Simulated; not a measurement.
Ligand-field states of trans-NiCl2(NCMe)2 (C₄H₆Cl₂N₂Ni) at its B3LYP-D4/def2-SVP geometry (relaxed as a singlet).

```xyz
15

Ni   -0.003    0.003    0.001
Cl    0.824    0.109   -2.030
N     1.280    1.193    0.585
C     2.081    1.936    0.947
C     3.092    2.875    1.402
H     3.944    2.328    1.832
H     2.670    3.538    2.174
H     3.448    3.485    0.558
Cl   -0.830   -0.104    2.033
N    -1.285   -1.189   -0.583
C    -2.083   -1.935   -0.946
C    -3.088   -2.878   -1.404
H    -4.004   -2.338   -1.691
H    -3.332   -3.589   -0.600
H    -2.714   -3.433   -2.277
```

CASSCF(8,5) on the Ni 3d shell in def2-SVP, averaged with equal weights over 10 triplets and 15 singlets, then SC-NEVPT2; no spin–orbit coupling. The space holds no ligand orbitals and no second d shell, so covalent complexes are described poorly.

Q: Estimate the states' energies above the lowest.

A: 
```
     state  CASSCF (cm⁻¹)  NEVPT2 (cm⁻¹)
 triplet 1              0              0
 triplet 2             11            759
 triplet 3           2680           3685
 triplet 4           7248           8239
 triplet 5          13332          18053
 triplet 6          13841          19334
 triplet 7          14527          20083
 triplet 8          23833          25766
 triplet 9          31954          34122
triplet 10          32574          35966
 singlet 1           6707            323
 singlet 2          16992          15071
 singlet 3          17657          16695
 singlet 4          19171          18537
 singlet 5          20531          18925
 singlet 6          29905          33536
 singlet 7          31318          34333
 singlet 8          33294          35686
 singlet 9          34980          38222
singlet 10          36850          39404
singlet 11          39055          42268
singlet 12          39153          42544
singlet 13          40501          44761
singlet 14          40631          44939
singlet 15          70543          68041
```
The lowest NEVPT2 state is a triplet. It took 60 s on 4 threads of Intel Xeon 6975P-C on a shared host, peak host memory 1.5 GiB.
